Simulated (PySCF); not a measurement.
## Stationary points of CBr4

Computed with B3LYP/[C def2-TZVP, Br def2-TZVP], no relativity, density fitting, PySCF.

Relaxations began from a few typed shapes. The search is not exhaustive: other isomers or separated fragments can lie lower, and high-lying points may rest on an excited occupation.

Q: Order these stationary points by electronic energy, lowest first, in kJ/mol from the lowest minimum.
A. singlet D4h: C–Br 2.113 Å (×4); Br–C–Br 90.0° (×4), Br–C–Br 180.0° (×2)
B. singlet Td: C–Br 1.956 Å (×4); Br–C–Br 109.5° (×6)

A: B (0.0), A (445.2).

Q: Which of them are minima?

A: By energy in kJ/mol, 0.0: minimum; 445.2: saddle point, 2 imaginary modes.

Counting electrons, carbon keeps none of its valence electrons outside its bonds, so the VSEPR class is AX4 and the expected shape is tetrahedral (Td), as computed.

Of two timed runs behind this (inputs of 5 atoms), the shorter needed 69 s of wall time and the longer 1.7 min, on 4 threads of Arm Neoverse V2 or Intel Xeon 6975P-C (Granite Rapids). The hosts were shared, so the times are rough.
